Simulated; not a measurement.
Values are calculated unless marked as measured or tabulated.
Kinetic energies: the exact non-interacting value of the Kohn-Sham orbitals and orbital-free approximations, in hartree. Species: Rn [Rn]; H 1s1; Ag37+ [Ne]; Mn [Ar] 3d5 4s2; Rn82+ [He] 2s2. Code: a radial shooting solver on a logarithmic mesh with Libxc functionals. Model: non-relativistic Kohn-Sham, PBE, spin-polarised, spherical densities, point nucleus. Every spin shell is full or empty, so the densities are truly spherical. Functionals are evaluated on that one density, not self-consistently.

| functional | Rn | H | Ag37+ | Mn | Rn82+ |
|---|---|---|---|---|---|
| exact | 21865.8 | 0.494812 | 4020.58 | 1149.84 | 9110.08 |
| Thomas-Fermi | 20883 | 0.45033 | 3777.1 | 1073.7 | 8077.9 |
| von Weizsacker | 7553.2 | 0.49481 | 2253.6 | 606.22 | 7839.2 |
| TF + vW | 28436 | 0.94514 | 6030.7 | 1679.9 | 15917 |
| TF + vW/9 | 21722 | 0.50531 | 4027.5 | 1141.0 | 8948.9 |
| TF + vW/5 | 22394 | 0.54929 | 4227.8 | 1194.9 | 9645.7 |
| LC94 | 21874 | 0.50316 | 4053.2 | 1149.7 | 8955.0 |
| APBEK | 21879 | 0.50255 | 4055.8 | 1150.8 | 8958.2 |
| revAPBEK | 21908 | 0.50696 | 4068.5 | 1154.0 | 9024.9 |
| Perdew 92 | 21724 | 0.50541 | 4028.0 | 1141.1 | 8950.6 |
| Thakkar | 21694 | 0.50430 | 4038.9 | 1145.4 | 8968.5 |
| Pearson | 21691 | 0.48052 | 3990.1 | 1134.5 | 8596.9 |
| LKT | 25254 | 0.80001 | 5180.4 | 1442.3 | 13435 |
| PG1 | 24505 | 0.76322 | 4969.8 | 1383.0 | 12796 |
| DePristo-Kress | 21825 | 0.50462 | 4054.6 | 1148.8 | 8855.0 |
| Ernzerhof | 21766 | 0.52321 | 4059.8 | 1146.1 | 9122.1 |

Timing: 5 timed runs behind this took 0.05 to 0.27 s of wall time each (median 0.08 s), on one thread (processor not recorded).
